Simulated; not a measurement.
Hs0.6+, configuration [Kr] 4d10 4f14 5s1.4 5p6 5d10 5f14 6s2 6p6 6d6 7s2 (fractional occupations, a model configuration). All-electron calculation, Dirac Kohn-Sham, BLYP, spin-unpolarised, spherical densities, finite nucleus; open shells fill j = l - 1/2 first; Fermi nuclear charge, rms radius 5.97 fm (estimated from 0.836 A^(1/3) + 0.57 fm). Program: a radial shooting solver on a logarithmic mesh with Libxc functionals.

X-ray form factor f0, the Fourier transform of the density (f0(0) = 107.4):

sin(theta)/lambda (1/angstrom),f0 (electrons)
0.05,106.043
0.1,102.443
0.15,97.610
0.2,92.408
0.25,87.302
0.3,82.460
0.4,73.698
0.5,66.154
0.6,59.762
0.8,49.874
1,42.790
1.25,36.336
1.5,31.341
2,23.481

Time and hardware: the run behind this took 0.19 s of wall time on one thread (processor not recorded).
